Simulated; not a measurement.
CH7BFNOSi (`CBO[SiH](N)F`), relaxed with RKS PBE0-D4/def2-TZVP from a PBE-D4/def2-SVP geometry. The force threshold is 0.005 eV/Å; the program also tests the step.

Charge 0, multiplicity 1.

Start:

```xyz
13

C    -2.048   -1.527   -0.175
B    -1.142   -0.385    0.402
O    -0.051    0.056   -0.297
Si    1.065    1.262    0.061
N     2.611    0.561   -0.172
F     0.708    2.480   -0.975
H    -3.089   -1.151   -0.291
H    -1.701   -1.929   -1.148
H    -2.125   -2.361    0.558
H    -1.394    0.137    1.486
H     0.931    1.815    1.439
H     3.453    1.073    0.099
H     2.782   -0.032   -0.987
```

Q: By how much does the energy fall, and how many steps does the optimiser take? (Estimate.)

A: The calculation gave: 10.38 kJ/mol, in 19 steps, 3 of them rejected.

Q: Which bonds change most? (Estimate.)

A: the program gave: O3–Si4 from 1.682 to 1.638 Å; Si4–F6 from 1.639 to 1.596 Å; Si4–N5 from 1.713 to 1.688 Å; B2–H10 from 1.229 to 1.207 Å.

Q: Give the relaxed structure. (Estimate.)

A: Computed: 
```xyz
13

C    -2.018   -1.519   -0.176
B    -1.163   -0.349    0.397
O    -0.008    0.027   -0.212
Si    1.066    1.224    0.098
N     2.594    0.592   -0.242
F     0.643    2.446   -0.836
H    -3.029   -1.162   -0.404
H    -1.595   -1.974   -1.073
H    -2.153   -2.294    0.587
H    -1.503    0.244    1.392
H     1.000    1.734    1.480
H     3.436    1.097   -0.022
H     2.730   -0.067   -0.990
```

Wall time of a run on this molecule (13 atoms): PBE0-D4/def2-TZVP relaxation, 32 s. It ran on one NVIDIA H100 GPU, with 2 threads of AMD EPYC 7R13. The host and GPU were shared, and the program was a development build.
